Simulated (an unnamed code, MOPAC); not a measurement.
adamantane-like cage (HSn)3(n-butylSn)S6, neutral singlet in the gas phase. In the def2 sets core potentials replace the inner electrons of Sn.

Cartesian coordinates (Å):
```xyz
26

Sn     0.1373    -0.5990    -0.4369
Sn    -0.0272    -3.0925    -3.3217
Sn    -2.7050    -0.4064    -2.9874
Sn    -2.5806    -3.2867    -0.5040
S      1.5390    -1.8540    -1.9632
S     -1.2889     0.9765    -1.6083
S     -1.1579    -2.0568     1.0072
S     -4.1338    -1.8497    -1.6747
S     -1.3114    -4.6768    -2.0228
S     -1.4421    -1.6413    -4.6399
H      0.8937    -4.0076    -4.4286
H     -3.7386     0.6389    -3.8536
H     -3.5235    -4.3457     0.4450
C      1.3794     0.5754     0.8547
C      0.5547     1.3556     1.8715
C      1.3999     2.1941     2.8306
C      2.1851     3.3127     2.1627
H      2.0783    -0.1260     1.3386
H      1.9661     1.2295     0.1912
H     -0.1571     2.0165     1.3453
H     -0.0629     0.6554     2.4590
H      0.7283     2.6242     3.5927
H      2.0900     1.5285     3.3790
H      2.7262     3.9177     2.9056
H      2.9334     2.9272     1.4527
H      1.5175     3.9899     1.6054
```
Charge 0, multiplicity 1.

All levels are single points at this geometry (PBE0-D3(BJ)/def2-SVP); Pople sets use spherical d functions. Orbital energies aren't observables, and empty levels follow the basis.

AM1 in MOPAC gives gap (eV) = 6.09.

**Question.** Estimate the gap (eV) from each of these levels: B3LYP-D3(BJ)/def2-SVP in the unnamed code; CAM-B3LYP-D3(BJ)/def2-SVP in the unnamed code; PBE-D3(BJ)/def2-SVP in the unnamed code; PM3 in MOPAC; PM6 in MOPAC; PM7 in MOPAC.

**Answer.** 
```json
[
 {"level": "B3LYP-D3(BJ)/def2-SVP in the unnamed code", "gap (eV)": "4.99"},
 {"level": "CAM-B3LYP-D3(BJ)/def2-SVP in the unnamed code", "gap (eV)": "7.75"},
 {"level": "PBE-D3(BJ)/def2-SVP in the unnamed code", "gap (eV)": "3.46"},
 {"level": "PM3 in MOPAC", "gap (eV)": "6.38"},
 {"level": "PM6 in MOPAC", "gap (eV)": "7.76"},
 {"level": "PM7 in MOPAC", "gap (eV)": "7.62"}
]
```
